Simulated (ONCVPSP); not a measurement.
## BLYP ONCV dataset for tungsten, scalar-relativistic all-electron reference.

```
Element                 : tungsten (W)
Generator               : ONCVPSP 4.0.1
Type                    : optimised norm-conserving Vanderbilt (ONCV)
Functional              : BLYP
Relativity              : scalar-relativistic
Frozen core             : [Xe] 4f14
Valence charge          : 6
Reference configuration : 5d4 6s1.5 6p0.5
Partial waves           : 6s: rc 2.75 bohr, ncon 4, nbas 7, qcut 2.4 1/bohr, 3 projectors, debl 1 Ha; 6p: rc 1.60 bohr, ncon 3, nbas 7, qcut 5.4 1/bohr, 2 projectors, debl 3.3 Ha; 5d: rc 2.85 bohr, ncon 3, nbas 8, qcut 5 1/bohr, 2 projectors, debl 2 Ha; f scattering state at 0.23 Ha: rc 2.95 bohr, ncon 4, nbas 7, qcut 3.8 1/bohr, 2 projectors, debl 1.9 Ha
Local potential         : polynomial inside 1.40 bohr (lpopt 5, dvloc0 0 Ha)
Core correction         : Teter function, fcfact 4, rcfact 1.7
```

All-electron outer shells of the reference configuration (BLYP, scalar-relativistic, ld1.x):

```
shell  level (eV)  outermost node (bohr)  outermost maximum (bohr)
   5p      -43.86                   0.57                      1.09
   4f      -33.80                      –                      0.43
   6s       -6.16                   1.28                      2.64
   5d       -5.08                   0.63                      1.49
   6p       -1.68                   1.53                      3.70
```

(1) Does the generator finish with these settings?

## Answers

(1) No. ONCVPSP 4.0.1 stopped with "ERROR pspot: first pseudo wave function has node, program will stop": the optimised pseudo-wave of the first projector has a node, so the radial equation cannot be inverted for a potential. It happened in the p channel.

Run time: the ONCVPSP run behind this lasted 1.2 s of wall time on one thread (processor not recorded).
